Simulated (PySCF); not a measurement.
These are PBE-D3(BJ)/def2-TZVP // PBE0-D3(BJ)/def2-SVP (PySCF 2.14.0) values and carry that method's errors. All species are isolated molecules in the gas phase. One relaxed conformer stands for a flexible species; it need not be the lowest. Excitations are Tamm–Dancoff values on a coarser integration grid. The basis has no diffuse functions, so Rydberg states are missing or too high.

Reference species: [Al(Cl)3(pyridine)] (neutral, multiplicity 1).

```
Item                      Value
----------------------  -------
T1 excitation (TDA)     3.37 eV
S1 excitation (TDA)     3.38 eV
S1 oscillator strength    0.000
```

Changed species: [Al(Cl)3(CH3OH)] (adduct with CH3OH; the reference has adduct with pyridine).

Question: Predict the effect on the T1 excitation (TDA), S1 excitation (TDA) and S1 oscillator strength.

Answer: the T1 excitation (TDA) increases by 2.43 eV, to 5.80 eV; the S1 excitation (TDA) rises by 2.47 eV, to 5.85 eV; the S1 oscillator strength hardly moves.
